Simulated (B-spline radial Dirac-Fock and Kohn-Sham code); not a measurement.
Calculated with a radial atomic solver, using relaxed Dirac-Fock hole states (ΔSCF) with Breit and QED corrections and a finite nucleus. Free atoms and ions in their tabulated ground configurations, energies from the vacuum level.

Question: Order these levels by binding energy, lowest first.
A. Bh⁶⁺ 4f5/2
B. Xe⁷⁺ 3d3/2
C. Co⁷⁺ 2p3/2
D. Sm 3p1/2
E. Bk⁶⁺ 4d5/2
F. Kr⁴⁺ 2p1/2

Answer: B (787.5 eV), A (906.6 eV), C (959.7 eV), E (999.9 eV), D (1548.4 eV), F (1793.6 eV).

Question: Order these levels by binding energy, lowest first.
A. Sg⁺ 6p1/2
B. Hg 5s
C. Cs⁵⁺ 4d5/2
D. Po⁶⁺ 5d5/2
E. Ge⁵⁺ 3d
F. Co⁶⁺ 3d

Answer: A (76.81 eV), D (107.8 eV), E (116.2 eV), F (126.3 eV), B (133.4 eV), C (141.7 eV).

Question: Order these levels by binding energy, lowest first.
A. Ac²⁺ 2p3/2
B. Pm⁺ 2p1/2
C. Np²⁺ 2p3/2
D. Dy⁴⁺ 2s
E. Nd⁴⁺ 2p1/2
F. Pm 2s

Answer: E (6784.1 eV), B (7024.5 eV), F (7437.5 eV), D (9115.2 eV), A (15893.0 eV), C (17624.6 eV).

Question: Order these levels by binding energy, lowest first.
A. Pu⁺ 6p1/2
B. Ge 3d5/2
C. Ho²⁺ 5s
D. Pm³⁺ 5s
E. Sg 5f7/2
F. Cl⁺ 3s

Answer: E (32.93 eV), B (36.16 eV), F (39.22 eV), A (40.40 eV), C (73.49 eV), D (78.77 eV).
